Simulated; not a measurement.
Reactions of CH₈F₂N₂Si₂, SMILES `N[SiH2]C[Si](N)(F)F`.

Gas-phase electronic energies from the program, PBE0-D4/def2-TZVP geometries. CCSD(T)/CBS adds triple-zeta CCSD(T) − MP2 to the extrapolated MP2 energy (def2 sets, frozen cores). This one scheme is used for every species. DFT in def2-TZVPP. For Se outer-core shells are correlated without core-valence functions, which leaves a few kJ/mol of doubt a bond. Scalar relativity is left out up to krypton. One conformer a species, not always the lowest.

```csv
reaction,ωB97M-V (kcal/mol),CCSD(T)/CBS(def2) (kcal/mol)
`N[SiH2]C[Si](N)(F)F` + `[SiH3]BCl` → `N[Si](F)(F)[SiH3]` + `N[SiH2]CBCl`,-1.3,-1.8
`N[SiH2]C[Si](N)(F)F` + `N[SiH](O)Cl` → `N[Si](O)(F)F` + `N[SiH2]C[SiH](N)Cl`,-1.0,-1.6
`N[SiH2]C[Si](N)(F)F` + HCl → `N[Si](F)(F)Cl` + `C[SiH2]N`,-16.6,-17.0
`N[SiH2]C[Si](N)(F)F` + H₂Se → `N[SiH2]C[SeH]` + `N[SiH](F)F`,18.4,16.4
`N[SiH2]C[Si](N)(F)F` + CH₃OH → `CO[Si](N)(F)F` + `C[SiH2]N`,-21.1,-21.9
```

Largest T1 diagnostic: 0.014, for `[SiH3]BCl`.

Wall-clock times of runs on species here: PBE0-D4/def2-TZVP vibrational analysis (10 runs), 1.5 s to 2.9 min each. They ran on 2 to 4 threads of AMD EPYC 7R13 or Arm Neoverse V1 (where recorded). Some shared hosts; development build.
